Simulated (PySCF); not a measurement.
Molecule: `C/C(Br)=C\CCl`, C$_{4}$H$_{6}$BrCl.

Bonds (- single, = double, # triple, : aromatic): C1-C2, C2-Br3, C2=C4, C4-C5, C5-Cl6. C1 carries H7, H8, H9; C4 carries H10; C5 carries H11, H12. Stereochemistry as in C/C(Br)=C\CCl.

Frames of a GFN2-xTB Langevin trajectory at 200 K; GIAO PBE0/pcSseg-1 shieldings in PySCF 2.14, gas phase, non-relativistic; equivalent atoms averaged within each frame.

Shifts are taken against calculated references (same method and geometry level): TMS for $^{13}$C (σref 186.93) and $^{1}$H (σref 31.72); $^{79}$Br (σref 2622.05) vs HBr; HCl for $^{35}$Cl (σref 949.78). The references are static minima.

Q: How do the shifts (ppm) fluctuate along the trajectory?

A: 
```
         time (fs)     C2     C4    C5    C1  Br3  Cl6   H10  H11/H12  H7/H8/H9
optimised geometry  158.0  135.5  45.1  26.2  712  151  6.43     4.14      2.38
               250  147.0  140.6  49.5  21.9  692  150  5.90     4.22      1.93
               425  156.3  134.5  45.8  25.1  874  126  6.65     3.72      2.53
               625  157.2  134.8  45.6  23.0  797  123  7.04     4.81      2.35
               800  159.7  138.0  43.0  27.7  637  182  7.03     4.22      2.38
              1000  165.3  138.7  42.5  33.5  828  129  6.46     3.74      2.96
    mean of frames  157.1  137.3  45.3  26.2  765  142  6.61     4.14      2.43
standard deviation    6.7    2.6   2.8   4.6   98   25  0.47     0.45      0.37
```

5 frames give an uncertainty of the mean of about the standard deviation over 2.2 at best, since frames this close in time may not be independent; classical motion lacks zero-point vibration, and the reference would need the same averaging.

Cost: 6 timed runs behind this (PBE0/pcSseg-1 NMR shielding; inputs of 12 atoms) took 12 to 52 s of wall time each (median 12 s), on one thread of Intel Xeon 6975P-C (where recorded). Some hosts were shared, so the times are rough.
